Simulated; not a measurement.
`[CH3][Ge]([OH])([F])[F]` + H₂O → `[CH3][Ge]([OH])([OH])[F]` + H–F at 700 K and 1 bar (formal hydrolysis of a Ge–F bond).

Gas-phase electronic energies from the program, PBE0-D4/def2-TZVP geometries. CCSD(T)/CBS is the MP2 limit (def2-TZVPP, def2-QZVPP) plus CCSD(T) − MP2 in def2-TZVPP, frozen cores. This one scheme is used for every species. For Ge outer-core shells are correlated without core-valence functions, which leaves a few kJ/mol of doubt a bond. Scalar relativity is left out up to krypton. Each species was taken in one conformer, which may not be the lowest.

```tsv
species	CCSD(T)/CBS energy (Eh)	H − E (kJ/mol)	S (J/(mol·K))
`[CH3][Ge]([OH])([F])[F]`	-2391.46120	221.6	469.4
H₂O	-76.37941	80.5	218.4
`[CH3][Ge]([OH])([OH])[F]`	-2367.43423	258.1	490.1
H–F	-100.39570	45.2	198.5
```

H − E and S are ideal-gas, rigid-rotor, harmonic terms from PBE0-D4/def2-TZVP, for one conformer and one mirror image of each species. 1 Eh = 2625.50 kJ/mol, R = 8.31446 J/(mol·K).

Question: By hand: ΔE, ΔH, ΔS and ΔG.

Answer: ΔE = (-2367.43423) + (-100.39570) − (-2391.46120) − (-76.37941) = 0.01068 Eh = 28.0 kJ/mol. Δ(H − E) = 258.1 + 45.2 − 221.6 − 80.5 = 1.2, so ΔH = 29.2 kJ/mol. ΔS = 490.1 + 198.5 − 469.4 − 218.4 = 0.8 J/(mol·K). ΔG = 29.2 − 700 × (0.8)/1000 = 28.6 kJ/mol.

Question: By hand: the equilibrium constant, and the temperature at which ΔG would vanish if ΔH and ΔS stayed fixed.

Answer: log₁₀ K = −ΔG/(RT ln 10) = -2.1. ΔG = 0 at ΔH/ΔS = 36500 K, far beyond where these terms or the molecules hold.

The number of gas molecules stays the same, so ΔS is small and ΔH decides. A doubt of 5 kJ/mol in ΔE shifts log₁₀ K by 0.4 here. Other conformers and mirror images would add mixing entropy, several J/(mol·K) or more a flexible species. These are equilibria of isolated gas molecules and say nothing of rates. Largest T1 diagnostic: 0.012 (customary marks: 0.02 for closed shells, 0.045 for open ones).

Wall times of runs on species here (2 to 10 atoms): CCSD(T)/def2-QZVPP single point (2 runs), 0.75 to 1.4 s each on 2 threads; PBE0-D4/def2-TZVPP single point (4 runs), 0.15 to 2.6 s each on 2 to 4 threads; PBE0-D4/def2-TZVP relaxation (4 runs), 0.76 to 30 s each on 2 to 4 threads; MP2/def2-QZVPP single point (2 runs), 13 to 16 s each on 4 threads; CCSD(T)/def2-TZVPP single point (4 runs), 0.25 s to 2.4 min each on 2 to 4 threads; PBE0-D4/def2-TZVP vibrational analysis (4 runs), 0.8 s to 1.7 min each on 2 to 4 threads. The processor was Intel Xeon 6975P-C (where recorded). Some hosts were shared, and the program was a development build.
